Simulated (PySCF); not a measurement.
Isomers of C6H16N2, mass 116.131 u with the commonest isotopes. Computed with PBE0/pcSseg-1 in PySCF (dipole) on a GFN2-xTB geometry, gas phase. One conformer each, none proved a minimum here; rigid rotors.

Task: Order these by out-of-plane moment Σ m c² = (Ia + Ib − Ic)/2, smallest first.
A. `[CH3:1][CH2:2][C@@:3]([CH3:4])([NH2:5])[CH2:6][CH2:7][NH2:8]` with C1–C2–C3–C4 -48°, C2–C3–N5–H -59° and -177°, C2–C3–C6–C7 -54°, C3–C6–C7–N8 -62°, C6–C7–N8–H -61° and 55°
B. `[CH3:1][CH2:2][N:3]([CH3:4])[NH:5][CH:6]([CH3:7])[CH3:8]` with C1–C2–N3–C4 174°, C2–N3–N5–C6 151°, N3–N5–C6–C7 -61°
C. `[CH3:1][CH2:2][C@@H:3]([CH3:4])[N:5]([CH3:6])[NH:7][CH3:8]` with C1–C2–C3–C4 177°, C2–C3–N5–C6 -75°, C3–N5–N7–C8 -143°
D. `[CH3:1][CH2:2][C:3]([CH3:4])([CH3:5])[NH:6][NH:7][CH3:8]` with C1–C2–C3–C4 -54°, C2–C3–N6–N7 62°, C3–N6–N7–C8 -152°
E. `[CH3:1][CH2:2][C@@H:3]([CH2:4][CH2:5][NH2:6])[NH:7][CH3:8]` with C1–C2–C3–C4 173°, C2–C3–C4–C5 -76°, C3–C4–C5–N6 -170°, C4–C5–N6–H -63° and 179°, C2–C3–N7–C8 162°
F. `[CH3:1][CH2:2][NH:3][N:4]([CH3:5])[CH:6]([CH3:7])[CH3:8]` with C1–C2–N3–N4 -66°, C2–N3–N4–C5 -86°, N3–N4–C6–C7 -56°
G. `[CH3:1][CH2:2][CH2:3][N:4]([CH2:5][CH3:6])[NH:7][CH3:8]` with C1–C2–C3–N4 -178°, C2–C3–N4–C5 171°, C3–N4–C5–C6 -79°, C3–N4–N7–C8 -78°
H. `[CH3:1][CH2:2][CH2:3][N:4]([NH2:5])[CH:6]([CH3:7])[CH3:8]` with C1–C2–C3–N4 -60°, C2–C3–N4–N5 -75°, C3–N4–N5–H 78° and -42°, C3–N4–C6–C7 -168°

Result: E (23.95 u·Å²), G (29.60 u·Å²), F (44.77 u·Å²), B (57.44 u·Å²), D (62.57 u·Å²), C (64.29 u·Å²), H (65.02 u·Å²), A (71.64 u·Å²).

Task: Order these by radius of gyration √(Σ m r²/M), smallest first.
A. `[CH3:1][CH2:2][CH2:3][N:4]([NH2:5])[CH:6]([CH3:7])[CH3:8]` with C1–C2–C3–N4 -60°, C2–C3–N4–N5 -75°, C3–N4–N5–H 78° and -42°, C3–N4–C6–C7 -168°
B. `[CH3:1][CH2:2][N:3]([CH3:4])[NH:5][CH:6]([CH3:7])[CH3:8]` with C1–C2–N3–C4 174°, C2–N3–N5–C6 151°, N3–N5–C6–C7 -61°
C. `[CH3:1][CH2:2][NH:3][N:4]([CH3:5])[CH:6]([CH3:7])[CH3:8]` with C1–C2–N3–N4 -66°, C2–N3–N4–C5 -86°, N3–N4–C6–C7 -56°
D. `[CH3:1][CH2:2][C@@H:3]([CH2:4][CH2:5][NH2:6])[NH:7][CH3:8]` with C1–C2–C3–C4 173°, C2–C3–C4–C5 -76°, C3–C4–C5–N6 -170°, C4–C5–N6–H -63° and 179°, C2–C3–N7–C8 162°
E. `[CH3:1][CH2:2][C:3]([CH3:4])([CH3:5])[NH:6][NH:7][CH3:8]` with C1–C2–C3–C4 -54°, C2–C3–N6–N7 62°, C3–N6–N7–C8 -152°
F. `[CH3:1][CH2:2][CH2:3][N:4]([CH2:5][CH3:6])[NH:7][CH3:8]` with C1–C2–C3–N4 -178°, C2–C3–N4–C5 171°, C3–N4–C5–C6 -79°, C3–N4–N7–C8 -78°

Result: E (2.026 Å), C (2.052 Å), B (2.091 Å), A (2.126 Å), F (2.211 Å), D (2.321 Å).

Task: Order these by dipole moment, largest first.
A. `[CH3:1][CH2:2][C@@H:3]([CH2:4][CH2:5][NH2:6])[NH:7][CH3:8]` with C1–C2–C3–C4 173°, C2–C3–C4–C5 -76°, C3–C4–C5–N6 -170°, C4–C5–N6–H -63° and 179°, C2–C3–N7–C8 162°
B. `[CH3:1][CH2:2][CH2:3][N:4]([CH2:5][CH3:6])[NH:7][CH3:8]` with C1–C2–C3–N4 -178°, C2–C3–N4–C5 171°, C3–N4–C5–C6 -79°, C3–N4–N7–C8 -78°
C. `[CH3:1][CH2:2][C@@:3]([CH3:4])([NH2:5])[CH2:6][CH2:7][NH2:8]` with C1–C2–C3–C4 -48°, C2–C3–N5–H -59° and -177°, C2–C3–C6–C7 -54°, C3–C6–C7–N8 -62°, C6–C7–N8–H -61° and 55°
D. `[CH3:1][CH2:2][C:3]([CH3:4])([CH3:5])[NH:6][NH:7][CH3:8]` with C1–C2–C3–C4 -54°, C2–C3–N6–N7 62°, C3–N6–N7–C8 -152°

Result: C (2.85 D), D (1.66 D), B (1.45 D), A (1.29 D).

```tsv
SMILES	point group	Ia (u·Å²)	Ib (u·Å²)	Ic (u·Å²)	κ	μa (D)	μb (D)	μc (D)
CCCN(CC)NC	C1	219.59	377.87	538.27	-0.42	1.22	0.38	0.69
CCNN(C)C(C)C	C1	177.80	355.93	444.20	-0.67	0.03	1.29	0.47
CC[C@@](C)(N)CCN	C1	176.57	382.68	415.96	-0.87	2.20	1.79	0.30
CCCN(N)C(C)C	C1	152.69	437.00	459.66	-0.95	0.74	1.24	0.05
CC[C@@H](CCN)NC	C1	207.08	442.24	601.42	-0.62	0.94	0.70	0.53
CCC(C)(C)NNC	C1	208.37	330.82	414.04	-0.49	0.56	1.52	0.36
CC[C@@H](C)N(C)NC	C1	205.37	351.65	428.45	-0.60	0.52	0.77	0.82
CCN(C)NC(C)C	C1	186.01	379.07	450.20	-0.74	0.07	1.27	0.46
```

Time and hardware: 8 timed runs behind this (PBE0/pcSseg-1 NMR shielding; inputs of 24 atoms) took 30 to 55 s of wall time each (median 44 s), on one thread of various Arm Neoverse and Intel Xeon processors (where recorded). Some hosts were shared with other jobs, which can slow a run.
